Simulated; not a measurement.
Relaxations of different proposals for one formula. SbBr3, drawn as [Br][Sb]([Br])[Br]. Multiplicity 1 throughout.

Atoms are numbered as in this geometry, which each start damages in one way:

```xyz
4

Sb     0.0047     0.0023     0.9802
Br     0.5202    -2.1271    -0.3279
Br     1.5833     1.5106    -0.3387
Br    -2.1082     0.6143    -0.3136
```
Charge 0, spin multiplicity 1.

Calculation: B3LYP (VWN5)/def2-TZVP with def2 ECPs, restricted as run.

```json
[
 {"": "A", "start": "every atom displaced at random, sigma 0.30 A", "first stationary point": "minimum", "final structure": "same bonds", "point group": "C3v", "ΔE (kcal/mol)": "0.1"},
 {"": "B", "start": "all coordinates scaled by 0.88", "first stationary point": "minimum", "final structure": "same bonds", "point group": "C3v", "ΔE (kcal/mol)": "0.1"},
 {"": "C", "start": "bond Sb1-Br3 stretched by 0.9 A", "first stationary point": "minimum", "final structure": "same bonds", "point group": "C3v", "ΔE (kcal/mol)": "0.1"},
 {"": "D", "start": "positions of Sb1 and Br2 exchanged", "first stationary point": "minimum", "final structure": "lost Sb–Br, Sb–Br; formed Br–Br, Br–Br (bonds: 2 Br–Br, 1 Br–Sb)", "point group": "C2v", "ΔE (kcal/mol)": "123.1"},
 {"": "E", "start": "every atom displaced at random, sigma 0.20 A", "first stationary point": "minimum", "final structure": "same bonds", "point group": "C3v", "ΔE (kcal/mol)": "0.1"},
 {"": "F", "start": "all coordinates scaled by 1.25", "first stationary point": "not tested", "final structure": "same bonds", "point group": "C3v", "ΔE (kcal/mol)": "0.0"},
 {"": "G", "start": "every atom displaced at random, sigma 0.10 A", "first stationary point": "minimum", "final structure": "same bonds", "point group": "C3v", "ΔE (kcal/mol)": "0.1"}
]
```

ΔE is the electronic energy of the final structure above the lowest one found. Bonds are judged by distance (1.2 times the sum of covalent radii, 1.32 for bridging hydrogen, 1.5 where pieces are held stiffly; atoms across a flat four-ring of two O, N, S or halogen bridges, and doubly bridged s-block atoms, are not joined). An optimiser finds the nearest stationary point, so a lower structure may exist.
